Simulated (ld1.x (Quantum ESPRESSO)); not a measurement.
# Building the PAW potential for At (revPBE, scalar-relativistic).

```json
{
  "Element": "astatine",
  "Generator": "ld1.x (Quantum ESPRESSO) 7.5",
  "Type": "PAW",
  "Functional": "revPBE",
  "Relativity": "scalar-relativistic",
  "Frozen core": "[Kr] 4d10 4f14",
  "Valence charge": "25",
  "Reference configuration": "5s2 5p6 5d10 6s1.5 6p5.5",
  "Partial waves": "5s (bound): rcut 1.10, rcutus 1.45 bohr; 6s (bound): rcut 1.10, rcutus 1.45 bohr; 5p (bound): rcut 1.15, rcutus 1.50 bohr; 6p (bound): rcut 1.15, rcutus 1.50 bohr; 5d (bound): rcut 1.35, rcutus 1.55 bohr; 5d channel at -0.75 Ry: rcut 1.35, rcutus 1.55 bohr",
  "Local potential": "all-electron potential smoothed inside 1.10 bohr (lloc = -2)",
  "Core correction": "a·sin(br)/r model core, default radius (core density twice the valence density)",
  "Augmentation charge": "BESSEL, radius 0.90 bohr"
}
```

Poles of the logarithmic derivatives, all-electron (AE) and pseudo (PS). s: poles at -13.6 (AE) and -13.6 (PS) Ry. p: poles at -8.3 (AE) and -8.3 (PS) Ry. d: poles at -1.8 (AE) and -1.8 (PS) Ry. Test radius 1.69 bohr.

* Cutoffs needed: 80 Ry and 140 Ry (the cutoffs (Ry, on a coarse ladder) from which the occupation-weighted sum of valence levels, in a spherical-Bessel basis at the reference potential, stays within 10 and 1 mRy of its value at 400 Ry)
* Ghost test: no extra level below or beside the all-electron valence levels (s, p, d, f tested) (spherical-Bessel basis up to 400 Ry, 20 bohr box)
* Configuration tests: test run stopped at test 4 of 7 (negative rho)
* Lowest eigenvalue of the overlap operator: 0.05 (p channel)

Run time: the calculation behind this took 1.9 s (wall time) on one thread (processor not recorded).
